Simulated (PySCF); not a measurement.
Spin-rotation constants: `[cH]12->[Cr]3456789%10%11(<-[cH]1[cH]->3[cH]->4[cH]->5[cH]->62)<-[cH]1[cH]->7[cH]->8[cH]->9[cH]->%10[cH]->%111`, C12H12Cr

Geometry (Å), atoms numbered from 1 in this order:
```xyz
25

Cr   -0.001    0.001    0.000
C     1.075    0.899    1.705
C    -0.243    1.391    1.698
C    -1.329    0.496    1.694
C    -1.096   -0.891    1.697
C     0.222   -1.384    1.702
C     1.307   -0.489    1.707
H     1.908    1.586    1.762
H    -0.422    2.456    1.750
H    -2.341    0.874    1.743
H    -1.930   -1.579    1.747
H     0.400   -2.449    1.757
H     2.319   -0.867    1.765
C     0.487    1.320   -1.701
C     1.395    0.246   -1.691
C     0.919   -1.078   -1.689
C    -0.466   -1.327   -1.700
C    -1.374   -0.253   -1.711
C    -0.898    1.071   -1.711
H     0.853    2.336   -1.755
H     2.458    0.437   -1.737
H     1.617   -1.902   -1.734
H    -0.831   -2.344   -1.753
H    -2.436   -0.445   -1.774
H    -1.594    1.896   -1.774
```

Method: GIAO PBE/def2-SVP (def2-TZVP on Cr) magnetisability, rotational g tensor and spin-rotation constants, non-relativistic, gas phase in PySCF 2.14.0. Geometry: GFN2-xTB.

(1) Give the nuclear spin-rotation constants along the inertial axes (H = +C I·J) beside the isotropic shieldings.

## Answers

(1) Rotational constants 1.4047, 0.7977, 0.7977 GHz. A star marks the isotopologue with that one atom substituted, in its own axes.
```tsv
atom	isotope	Caa (kHz)	Cbb (kHz)	Ccc (kHz)	mean (kHz)	σ (ppm)
H8	1H	-0.142	-0.018	-0.018	-0.059	27.5
H9	1H	-0.142	-0.018	-0.018	-0.059	27.5
H10	1H	-0.142	-0.018	-0.018	-0.059	27.5
H11	1H	-0.142	-0.018	-0.018	-0.059	27.5
H12	1H	-0.142	-0.018	-0.018	-0.059	27.5
H13	1H	-0.142	-0.018	-0.018	-0.059	27.5
H20	1H	-0.142	-0.018	-0.018	-0.059	27.5
H21	1H	-0.142	-0.018	-0.018	-0.059	27.5
H22	1H	-0.143	-0.018	-0.018	-0.059	27.5
H23	1H	-0.142	-0.018	-0.018	-0.059	27.5
H24	1H	-0.142	-0.018	-0.018	-0.059	27.5
H25	1H	-0.142	-0.018	-0.018	-0.059	27.5
Cr1	53Cr*	-0.389	-1.949	-1.949	-1.429	-3160.7
C2	13C*	0.136	0.263	0.186	0.195	116.5
```
Where two moments of inertia are equal or nearly so, the constants along those axes are given as their average.
For the geometry as given, no vibrational averaging.

The PySCF run behind this (25 atoms in its input) needed 11 min of wall time on one thread of Intel Xeon at 2.5 GHz, with a peak memory of 1.8 GiB. The host was shared, so the time is rough.
